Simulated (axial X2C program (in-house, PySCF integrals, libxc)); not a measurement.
Levels of AcH⁻ by electron attachment to AcH (EOM-EA-CCSD)

Computed with an in-house all-electron X2C program for linear molecules (integrals from PySCF): two-component X2C with atomic mean-field Coulomb and Gaunt terms, Gaussian nuclei, basis Ac dyall-cv3z, H dyall-av3z with contracted cores.

R = 2.455 Å (1.150 times 2.135 Å, the PBE0 minimum at charge 0 for the lowest determinant).

Levels of AcH⁻ obtained by attaching an electron to AcH:

```json
{"Ω": "1/2", "binding energy (eV)": "0.376", "above lowest (cm⁻¹)": "0", "attached spinor": "52% Ac pπ, 20% Ac dπ, 14% Ac pσ", "one-particle weight": "0.91"}
{"Ω": "3/2", "binding energy (eV)": "0.245", "above lowest (cm⁻¹)": "1060", "attached spinor": "74% Ac dδ, 13% Ac dπ, 11% Ac pπ", "one-particle weight": "0.88"}
{"Ω": "3/2", "binding energy (eV)": "0.110", "above lowest (cm⁻¹)": "2150", "attached spinor": "64% Ac pπ, 25% Ac dπ, 11% Ac dδ", "one-particle weight": "0.91"}
{"Ω": "1/2", "binding energy (eV)": "0.080", "above lowest (cm⁻¹)": "2393", "attached spinor": "47% Ac pσ, 25% Ac dσ, 20% Ac pπ", "one-particle weight": "0.93"}
{"Ω": "5/2", "binding energy (eV)": "0.046", "above lowest (cm⁻¹)": "2666", "attached spinor": "99% Ac dδ", "one-particle weight": "0.87"}
{"Ω": "1/2", "binding energy (eV)": "-0.232", "above lowest (cm⁻¹)": "4909", "attached spinor": "62% Ac dπ, 27% Ac pπ, 8% H pπ", "one-particle weight": "0.91"}
{"Ω": "3/2", "binding energy (eV)": "-0.325", "above lowest (cm⁻¹)": "5660", "attached spinor": "55% Ac dπ, 33% Ac pπ, 7% H pπ", "one-particle weight": "0.92"}
{"Ω": "1/2", "binding energy (eV)": "-1.026", "above lowest (cm⁻¹)": "11312", "attached spinor": "41% Ac sσ, 35% H sσ, 17% Ac pσ", "one-particle weight": "0.96"}
{"Ω": "1/2", "binding energy (eV)": "-1.327", "above lowest (cm⁻¹)": "13742", "attached spinor": "57% Ac pσ, 15% Ac sσ, 10% Ac dσ", "one-particle weight": "0.94"}
```

Take the first Ω = 1/2 and Ω = 3/2 rows of π character: how far apart are they, and which lies lower?

E(3/2) − E(1/2) = 2150 − 0 = 2150 cm⁻¹ at EOM-EA-CCSD: regular, Ω = 1/2 lower. Splittings at this level can be off by ten to twenty per cent.

Negative binding energies belong to unbound states, resonances or levels that the basis set holds; within some tenths of an eV of zero the sign is not settled.

This point took 34 s on 1 thread of Arm Neoverse N1, with other jobs on the host.

Reference electrons by ω block (each with its −ω partner): 1/2: 26, 3/2: 13, 5/2: 5, 7/2: 1. 12 electrons of AcH correlated (inner shells frozen), 92 natural virtual spinors (a truncated set); levels can be off by some tenths of an eV. Roots sought by Ω: (1/2: 5, 3/2: 4, 5/2: 2, 7/2: 1); the list ends where they run out and leaves out roots under 60 % one-particle weight. The solver can skip a root, and states that need a further excitation, which the method places far too high, are missing though they may lie low or lowest. T1 of the reference 0.026 (Lee–Taylor). Number of frozen shells: Ac 5 s, 4 p, 3 d, 1 f; H none. Large amplitudes in the reference (orbital relaxation or multireference character) lower the reliability.
